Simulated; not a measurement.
Compare A (`CC1(F)[SiH2][SiH2]1`) with its isomer B (`F[Si]1([SiH3])CC1`).

Program: an electronic-structure code. Geometries: PBE0-D4/def2-TZVP. ΔE: electronic, gas phase. CCSD(T)/CBS adds triple-zeta CCSD(T) − MP2 to the extrapolated MP2 energy (def2 sets, frozen cores). Functionals use def2-TZVPP. B3LYP here is the variant with VWN-RPA as its local correlation; programs differ in this.

Which is lower in electronic energy at CCSD(T)/CBS, and by how much? (Best estimate.)

The program gave: B, by 238.9 kJ/mol.

Give E(B) − E(A) in kJ/mol with HF/def2-TZVPP, CCSD(T)/def2-TZVPP, ωB97M-V, B3LYP-D4, B2PLYP, MP2/def2-TZVPP, PBE-D4. (An estimate is asked.)

The calculation gave: HF/def2-TZVPP -253.1, CCSD(T)/def2-TZVPP -238.2, ωB97M-V -234.2, B3LYP-D4 -231.0, B2PLYP -240.3, MP2/def2-TZVPP -250.2, PBE-D4 -217.4. None reverses the order clearly.

Largest T1 diagnostic: 0.013.

From PBE to PBE0 (25 % exact exchange), in def2-TZVPP and without D4, E(B) − E(A) moves by −9.7 kJ/mol. The D4 term adds +3.9 kJ/mol with B3LYP and +1.9 kJ/mol with PBE0; it sums over pairs of atoms, weighted by their polarisabilities, and B3LYP, whose exchange is more repulsive, gets the larger term.

Wall times of runs on species here (12 atoms): PBE-D4/def2-TZVPP single point (2 runs), 1.6 to 3.5 s each; PBE0-D4/def2-TZVP vibrational analysis, 3.7 min. They ran on 4 threads of Arm Neoverse V1 or Intel Xeon 6975P-C. The hosts were shared, so the times are rough. The program was a development build.
